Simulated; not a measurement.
Ts I, configuration [Rn] 5f14 6d10 7s2 7p4.5 7d0.5 (fractional occupations, a model configuration). Method: scalar-relativistic Kohn-Sham, exchange-only PBE, spin-polarised, spherical densities, finite nucleus; open shells are filled with parallel spins first (spin-orbit coupling, left out, can overturn this in heavy ions); Fermi nuclear charge, rms radius 6.13 fm (estimated from 0.836 A^(1/3) + 0.57 fm); computed with a radial shooting solver on a logarithmic mesh with Libxc functionals.

Normalised radial functions P(r) = r R(r), r in bohr:

r,6d up,7p down
0.001286,0.0001,0.0039
0.001858,0.0002,0.0066
0.002685,0.0006,0.0113
0.003848,0.0014,0.0186
0.00556,0.0035,0.0301
0.008033,0.0085,0.0466
0.01151,0.0200,0.0665
0.01664,0.0453,0.0842
0.02404,0.0947,0.0838
0.03473,0.1738,0.0431
0.04978,0.2569,-0.0404
0.07192,0.2606,-0.1140
0.1039,0.0626,-0.0631
0.1489,-0.2679,0.1049
0.2152,-0.3270,0.1304
0.3109,0.1696,-0.1237
0.4492,0.5351,-0.1810
0.6439,0.0044,0.1811
0.9303,-0.8280,0.3028
1.344,-0.9650,-0.1597
1.927,-0.5511,-0.6144
2.784,-0.1721,-0.6402
4.022,-0.0272,-0.3783
5.811,-0.0018,-0.1355
8.329,0.0000,-0.0261
12.03,0.0000,-0.0020
17.39,0.0000,0.0000
24.92,0.0000,0.0000
36.01,0.0000,0.0000

6d up: eigenvalue -32.670 eV, 3 radial nodes at r = 0.112, 0.281, 0.645 bohr, <r> = 1.35 bohr, 90 % of the charge inside 1.98 bohr. 7p down: eigenvalue -6.761 eV, 5 radial nodes at r = 0.0425, 0.120, 0.266, 0.549, 1.21 bohr, <r> = 2.83 bohr, 90 % of the charge inside 4.22 bohr.

The run behind this needed 0.42 s (wall time) on one thread (processor not recorded).
